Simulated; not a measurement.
Results at the PBE0-D4/def2-TZVP geometry: LUMO energy (PBE0/def2-TZVPP) 1.17 eV; size of the dipole moment (PBE/def2-TZVPP) 1.89 D; HOMO energy (B3LYP/def2-TZVPP) -6.90 eV.

Q: Which molecule gave them?
A. `CC1COC1`
B. `B[CH]([SiH3])[ZnH]`
C. `O=CNC(F)[SiH3]`
D. `CCCC=O`

A: A. The others give `CCCC=O`: -0.59, 2.48, -7.18; `B[CH]([SiH3])[ZnH]`: -1.66, 1.29, -7.76; `O=CNC(F)[SiH3]`: -0.20, 3.30, -7.74.

B3LYP here is the variant with VWN-RPA as its local correlation; programs differ in this.

Wall times of runs on species here: PBE0-D4/def2-TZVP relaxation (4 runs), 12 to 44 s each. They ran on 4 threads of Arm Neoverse V2 or Intel Xeon at 2.8 GHz. Shared hosts; development build.
